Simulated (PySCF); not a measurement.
Ga(F)2(Cl)(NH3) (ClF2GaH3N), SMILES N.[F][Ga]([Cl])[F] (of its parts, which are bonded in the computed structure), neutral, multiplicity 1. Atoms are numbered in the order given.

```xyz
8

Ga     0.1969     0.1916     0.0000
F      0.7692     0.9360     1.4865
F      0.7692     0.9360    -1.4865
Cl    -0.1126    -1.9357     0.0000
N     -1.7073     0.9686     0.0000
H     -2.4187     0.2364     0.0000
H     -1.8332     1.5508    -0.8300
H     -1.8332     1.5508     0.8300
```

Geometry optimised at PBE0-D3(BJ)/def2-SVP. The structure was generated by enumeration; whether it is a known compound was not checked.

Two levels are set side by side: PBE/pcSseg-1 (PySCF) and KT2/pcSseg-1 (PySCF). GIAO shifts against CFCl3 (¹⁹F), HCl (³⁵Cl), NH3 (¹⁵N), TMS (¹H) at the same level; non-relativistic, no solvent, atoms listed together averaged. Without spin–orbit terms, shifts of atoms bonded to Cl or Br come out too high at both levels. Differences are taken from unrounded values.

```csv
quantity,KT2
"δ(¹⁹F) of F2, F3 (ppm)",-204.1
δ(³⁵Cl) of Cl4 (ppm),-26.4
δ(¹⁵N) of N5 (ppm),42.3
```

**Question.** What does PBE give, and how far is it from KT2? (The exact figures need the calculation; the answer reports its results.)

**Answer.** 
```json
[
 {"quantity": "δ(¹⁹F) of F2, F3 (ppm)", "PBE": "-199.4", "PBE minus KT2": "4.7"},
 {"quantity": "δ(³⁵Cl) of Cl4 (ppm)", "PBE": "-29.5", "PBE minus KT2": "-3.0"},
 {"quantity": "δ(¹⁵N) of N5 (ppm)", "PBE": "45.8", "PBE minus KT2": "3.5"}
]
```

Rough cost on one machine, each run with all the roots and properties that it gave: KT2 against PBE within a factor of 2.
